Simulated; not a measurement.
BH$_{5}$OSi$_{2}$, SMILES `[SiH3][SiH]1BO1`. The species carries charge 0 and has multiplicity 1.

```xyz
9

Si   -0.4173    1.2053   -1.0432
Si   -0.4292   -0.6572    0.3588
B     0.9214   -1.0808    1.6381
O     1.1354   -1.4823    0.3828
H    -1.6696    1.9759   -0.8153
H     0.7524    2.0595   -0.7122
H    -0.3530    0.8111   -2.4761
H    -1.5069   -1.6301    0.0370
H     1.5668   -1.2014    2.6301
```

(1) What are the harmonic wavenumbers in cm⁻¹ at PBE0-D4/def2-TZVP (finite differences of forces, unscaled)? (Best estimate.)

(2) Is this a minimum?

(3) Give the ideal-gas thermochemistry at 298.15 K and 1 bar (rigid rotor, harmonic oscillator; point group C1, symmetry number 1).

(4) And at 400, 500, 600, 800 and 1000 K?

Answers

(1) Computed: 85, 141, 175, 403, 493, 511, 559, 620, 730, 741, 784, 875, 930, 936, 973, 1342, 2208, 2218, 2225, 2236, 2688.

(2) Yes, all 21 modes are real.

(3) Zero-point energy 130.8 kJ/mol; H(298) − E = 150.2 kJ/mol; entropy 329.6 J/(mol·K), of which translation 164.7, rotation 108.7, vibration 56.2; G(298) − E = 51.9 kJ/mol. Modes under 100 cm⁻¹ are hindered rotations or soft bends, so the harmonic entropy is rough.

(4) 
| T (K) | H − E (kJ/mol) | S (J/mol/K) | G − E (kJ/mol) |
| --- | --- | --- | --- |
| 400 | 161.4 | 361.9 | 16.7 |
| 500 | 174.1 | 390.2 | -21.0 |
| 600 | 188.1 | 415.6 | -61.3 |
| 800 | 218.8 | 459.7 | -148.9 |
| 1000 | 252.4 | 497.1 | -244.7 |

Wall times of runs on this molecule (9 atoms): PBE0-D4/def2-TZVP relaxation, 38 s; PBE0-D4/def2-TZVP vibrational analysis, 1.8 min. They ran on 2 threads of Arm Neoverse V2. The hosts were shared, so the times are rough. The program was a development build.
